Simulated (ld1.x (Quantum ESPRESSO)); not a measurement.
Plane-wave convergence, ultrasoft potential for Ti

titanium (Ti), ultrasoft, made with ld1.x (Quantum ESPRESSO) 7.5 (PBE, fully relativistic). Core [Ne], reference 3s2 3p6 3d2 4s2 4p0. Waves: 3s (bound): rcut 1.35, rcutus 1.45 bohr; 4s (bound): rcut 1.35, rcutus 1.45 bohr; 3p (bound): rcut 1.60, rcutus 2.15 bohr; 4p (bound, empty): rcut 1.60, rcutus 2.15 bohr; 3d (bound): rcut 1.55, rcutus 1.80 bohr; 3d channel at 2.3 Ry: rcut 1.55, rcutus 1.80 bohr. Local part: all-electron potential smoothed inside 2.00 bohr (lloc = -2). Core correction: none. Augmentation charge: PSQ, inside the norm-conserving radii.

Open shells are filled in proportion to 2j + 1 (rel_dist='average').

The pseudo-atom Hamiltonian at the reference potential is diagonalised in spherical Bessel functions j_l(qr) that vanish at 20 bohr, with q² up to the cutoff. All-electron valence levels (Ry): 3s -4.6027, 4s -0.3283, 3p1/2 -2.8880, 4p1/2 -0.1091, 3p3/2 -2.8397, 4p3/2 -0.1071, 3d3/2 -0.3151, 3d5/2 -0.3117.

Problem. How do the lowest levels (Ry) of each channel move with the cutoff, and are there ghosts?

Solution.

```csv
cutoff (Ry),s #1,s #2,s #3,p1/2 #1,p1/2 #2,p1/2 #3,p3/2 #1,p3/2 #2,p3/2 #3,d3/2 #1,d5/2 #1,f #1,Σ f·Δε (mRy)
8,-4.3216,-0.2828,0.0076,-2.8023,-0.0652,0.0561,-2.7540,-0.0646,0.0563,-0.0259,-0.0249,0.1040,1739.1
12,-4.5198,-0.3065,0.0043,-2.8742,-0.0723,0.0536,-2.8258,-0.0717,0.0537,-0.1721,-0.1695,0.1040,573.9
18,-4.5909,-0.3194,0.0026,-2.8873,-0.0823,0.0504,-2.8390,-0.0814,0.0506,-0.2815,-0.2783,0.1040,108.6
25,-4.6014,-0.3240,0.0020,-2.8877,-0.1030,0.0446,-2.8393,-0.1014,0.0450,-0.3075,-0.3041,0.1040,24.5
30,-4.6024,-0.3257,0.0018,-2.8879,-0.1076,0.0435,-2.8395,-0.1057,0.0439,-0.3130,-0.3096,0.1040,7.0
40,-4.6025,-0.3268,0.0016,-2.8879,-0.1080,0.0434,-2.8396,-0.1061,0.0438,-0.3143,-0.3109,0.1040,1.6
50,-4.6027,-0.3269,0.0016,-2.8880,-0.1083,0.0433,-2.8396,-0.1064,0.0437,-0.3145,-0.3111,0.1040,0.5
60,-4.6027,-0.3269,0.0016,-2.8880,-0.1083,0.0433,-2.8396,-0.1064,0.0437,-0.3146,-0.3112,0.1040,0.2
400,-4.6027,-0.3270,0.0016,-2.8880,-0.1084,0.0433,-2.8396,-0.1065,0.0437,-0.3146,-0.3113,0.1040,0.0
```

Result: no extra level below or beside the all-electron valence levels (s, p1/2, p3/2, d3/2, d5/2, f tested); 10 mRy is reached at 30 Ry and 1 mRy at 50 Ry.

Test run stopped at test 4 of 7 (negative rho), 1 before it not solved.

Run time: the run behind this took 2 s (wall time) on one thread (processor not recorded).
